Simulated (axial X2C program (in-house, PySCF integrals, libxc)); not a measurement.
Excited states of NaFr by EOM-EE-CCSD

Calculated with an axial X2C code built on PySCF integrals: two-component X2C with atomic mean-field Coulomb and Gaunt terms, Gaussian nuclei, basis Fr dyall-acv3z, Na dyall-acv3z with contracted cores.

R = 3.877 Å (near the PBE0 minimum at charge 0 of the determinant lowest at the starting distance; the state shown can have its own minimum elsewhere).

Hartree–Fock spinors of NaFr (one of each Kramers pair; a window near the gap, which can cut inner shells):

```json
{"ω": "1/2", "occupied": "yes", "ε (eV)": "-20.68", "character": "100% Fr p"}
{"ω": "3/2", "occupied": "yes", "ε (eV)": "-15.49", "character": "100% Fr p"}
{"ω": "1/2", "occupied": "yes", "ε (eV)": "-15.47", "character": "98% Fr p"}
{"ω": "1/2", "occupied": "yes", "ε (eV)": "-3.77", "character": "50% Na s, 34% Fr s, 8% Fr p"}
{"ω": "1/2", "occupied": "no", "ε (eV)": "-0.10", "character": "51% Fr p, 28% Fr s, 15% Na p"}
{"ω": "1/2", "occupied": "no", "ε (eV)": "0.10", "character": "95% Fr p, 4% Na p"}
{"ω": "3/2", "occupied": "no", "ε (eV)": "0.10", "character": "95% Fr p, 4% Na p"}
{"ω": "1/2", "occupied": "no", "ε (eV)": "0.13", "character": "63% Fr p, 22% Fr s, 13% Na p"}
{"ω": "1/2", "occupied": "no", "ε (eV)": "0.17", "character": "60% Fr s, 31% Fr p, 8% Na p"}
{"ω": "1/2", "occupied": "no", "ε (eV)": "0.36", "character": "65% Na p, 34% Fr p"}
```

Vertical excitation energies from the closed-shell determinant state of NaFr:

| Ω | excitation (eV) | cm⁻¹ | hole of the leading pair | particle of the leading pair | weight of the pair (for Ω = 0 its time-reversed partner can hold as much again) | singles weight |
| --- | --- | --- | --- | --- | --- | --- |
| 0⁻ | 0.790 | 6372 | 50% Na sσ, 35% Fr sσ, 8% Fr pσ | 30% Fr sσ, 26% Na pσ, 19% Fr pσ | 0.49 | 0.97 |
| 1 | 0.791 | 6380 | 50% Na sσ, 35% Fr sσ, 8% Fr pσ | 30% Fr sσ, 26% Na pσ, 19% Fr pσ | 0.97 | 0.97 |
| 0⁺ | 1.386 | 11179 | 50% Na sσ, 34% Fr sσ, 8% Fr pσ | 51% Na pπ, 31% Fr pπ, 8% Fr dπ | 0.48 | 0.96 |
| 0⁻ | 1.396 | 11260 | 50% Na sσ, 34% Fr sσ, 8% Fr pσ | 54% Na pπ, 32% Fr pπ, 8% Fr dπ | 0.48 | 0.97 |
| 1 | 1.431 | 11539 | 50% Na sσ, 34% Fr sσ, 8% Fr pσ | 54% Na pπ, 33% Fr pπ, 8% Fr dπ | 0.52 | 0.97 |
| 2 | 1.469 | 11845 | 50% Na sσ, 34% Fr sσ, 8% Fr pσ | 59% Na pπ, 28% Fr pπ, 10% Fr dπ | 0.97 | 0.97 |
| 0⁺ | 1.615 | 13029 | 50% Na sσ, 34% Fr sσ, 8% Fr pσ | 38% Fr pσ, 24% Fr sσ, 20% Na pσ | 0.43 | 0.86 |
| 1 | 2.097 | 16916 | 50% Na sσ, 34% Fr sσ, 8% Fr pσ | 33% Na pσ, 18% Fr pσ, 18% Na sσ | 0.87 | 0.95 |
| 0⁻ | 2.118 | 17082 | 50% Na sσ, 34% Fr sσ, 8% Fr pσ | 36% Na pσ, 20% Na sσ, 18% Fr pσ | 0.48 | 0.96 |

This point took 2.3 min on 1 thread of Arm Neoverse N1, with other jobs on the host.

Reference electrons by ω block (each with its −ω partner): 1/2: 29, 3/2: 14, 5/2: 5, 7/2: 1. 18 electrons of NaFr correlated (inner shells frozen), 84 natural virtual spinors (a truncated set); levels can be off by some tenths of an eV. Roots sought by Ω: (0: 5, 1: 4, 2: 3, 3: 1); the list ends where they run out and leaves out roots under 60 % singles weight. The solver can skip a root, and states that need a further excitation, which the method places far too high, are missing though they may lie low or lowest. T1 of the reference 0.012 (Lee–Taylor). Number of frozen shells: Fr 5 s, 4 p, 3 d, 1 f; Na 1 s.
